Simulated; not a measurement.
Reactions of C₂H₃AlOS (`[OH][AlH][C]#CS`).

Program: an electronic-structure code. Geometries: PBE0-D4/def2-TZVP. ΔE: electronic, gas phase. CCSD(T)/CBS adds triple-zeta CCSD(T) − MP2 to the extrapolated MP2 energy (def2 sets, frozen cores). This one scheme is used for every species. DFT in def2-TZVPP. Elements past krypton have def2 core potentials. For Se, Te outer-core shells are correlated without core-valence functions, which leaves a few kJ/mol of doubt a bond. Scalar relativity is left out up to krypton. One conformer a species, not always the lowest.

```csv
reaction,ωB97M-V (eV),CCSD(T)/CBS(def2) (eV)
`[OH][AlH][C]#CS` + `[SiH3]P` → `[OH][AlH][SiH2]P` + `C#CS`,0.73,0.68
`[OH][AlH][C]#CS` + H₂O → `[OH][AlH][OH]` + `C#CS`,-0.70,-0.66
`[OH][AlH][C]#CS` + `BO` → `B[O][AlH][OH]` + `C#CS`,-0.69,-0.68
`[OH][AlH][C]#CS` + `FB[SeH]` → `[OH][AlH][BH][SeH]` + `FC#CS`,3.68,3.73
`[OH][AlH][C]#CS` + `CN[SiH3]` → `[OH][AlH][CH2]N[SiH3]` + `C#CS`,0.83,0.88
`[OH][AlH][C]#CS` + `[SiH3]S` → `[OH][AlH][SH]` + `[SiH3]C#CS`,-0.29,-0.30
`[OH][AlH][C]#CS` + `[SiH3][TeH]` → `[OH][AlH][SiH3]` + `SC#C[TeH]`,1.55,1.51
`[OH][AlH][C]#CS` + CH₃NH₂ → `C[NH][AlH][OH]` + `C#CS`,-0.19,-0.18
```

Largest T1 diagnostic: 0.014, for `[OH][AlH][SiH2]P`.

Wall-clock times of runs on species here (3 to 13 atoms): PBE0-D4/def2-TZVPP single point (21 runs), 0.2 to 5.5 s each; PBE0-D4/def2-TZVP vibrational analysis (20 runs), 0.8 s to 3.2 min each. They ran on 2 to 4 threads of various AMD EPYC, Arm Neoverse and Intel Xeon processors (where recorded). Some hosts were shared with other jobs. The program was a development build.
